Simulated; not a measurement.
Ionisation ladder of lanthanum, from La to La5+. Each ion is in the ground configuration listed by NIST, and IE = E(next ion) - E(this ion). All-electron calculation, scalar-relativistic Kohn-Sham, LDA (Slater exchange, Perdew-Wang correlation), spin-polarised, spherical densities, finite nucleus; open shells are filled with parallel spins first (spin-orbit coupling, left out, can overturn this in heavy ions); Fermi nuclear charge, rms radius 4.855 fm. Program: a radial shooting solver on a logarithmic mesh with Libxc functionals.

| species | configuration | E (hartree) | IE, Delta-SCF (eV) | <r> HOMO (bohr) | IE, NIST (eV) | kind | error (eV) |
|---|---|---|---|---|---|---|---|
| La | [Xe] 5d1 6s2 | -8486.5041 | 5.933 | 2.97 | 5.577 | exp. | +0.356 |
| La+ | [Xe] 5d2 | -8486.2861 | 11.330 | 2.88 | 11.185 | exp. | +0.145 |
| La2+ | [Xe] 5d1 | -8485.8697 | 19.242 | 2.58 | 19.177 | exp. | +0.065 |
| La3+ | [Xe] | -8485.1626 | 50.817 | 1.75 | 50.0 | semi-emp. | +0.867 |
| La4+ | [Kr] 4d10 5s2 5p5 | -8483.2951 | 62.927 | 1.71 | 62 | semi-emp. | +1.327 |
| La5+ | [Kr] 4d10 5s2 5p4 | -8480.9826 | 75.342 | 1.66 | 74 | theory | +1.342 |

Reference values: NIST Atomic Spectra Database (exp. = measured, semi-emp. = semi-empirical, theory = theoretical value adopted there). Errors are taken from the NIST values before rounding. The ionisation energy per charge of the ion left behind rises most, in proportion, at La3+ ([Xe]), from 6.414 to 12.704 eV. Against the entries that are not theoretical the mean signed error is +2.4 % and the largest +6.4 %. Open shells are spherical and high-spin; term and fine-structure splittings are not resolved. Spin-orbit splitting is averaged out at the scalar-relativistic level.

Cost: 7 timed runs behind this took 0.21 to 3.5 s of wall time each (median 0.22 s), on one thread (processor not recorded).
